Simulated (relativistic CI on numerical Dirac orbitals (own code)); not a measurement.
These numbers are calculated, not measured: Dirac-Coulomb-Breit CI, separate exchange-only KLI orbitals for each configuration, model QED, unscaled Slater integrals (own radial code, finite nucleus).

The strongest absorption lines from the ground level of an ion, among the configurations computed and to levels below about 380 eV (vacuum wavelength in Å, gf): 39.581 (4.1), 39.586 (2.1), 39.900 (0.82), 39.993 (1.3), 40.076 (1), 40.962 (0.51), 44.019 (0.53), 48.403 (0.49).

(1) Which ion is it?
A. Tl⁴²⁺
B. At⁴⁶⁺
C. Ir³⁸⁺
D. Ac⁵⁰⁺

## Answers

(1) B. At⁴⁶⁺ has 39 electrons and the ground level 4s2.4p6.4d3 4F_3/2; the strongest line goes to 4s2.4p6.4d2.4f 2F°_5/2. The pattern of lines fixes the number of electrons, and along that sequence the line energies rise steadily with the charge (about as its square where n changes within one kind of shell, about linearly where n is kept but much faster in heavy ions where fine structure, which grows about as Z⁴, sets the gap, and irregularly where shells cross), which fixes Z. Configurations outside the model, such as inner-shell arrays, can give stronger lines. At this charge energies of transitions that change n are usually good to better than 1 %, and those within a shell (Δn = 0) to a few per cent.

LS names give the leading component of a level, which can be under half, so a name can repeat, a term be missing and a line seem to break the LS rules.

Cost: the calculation behind this needed 2.6 s on one thread of Arm Neoverse N1. The host was shared, so the time is rough.
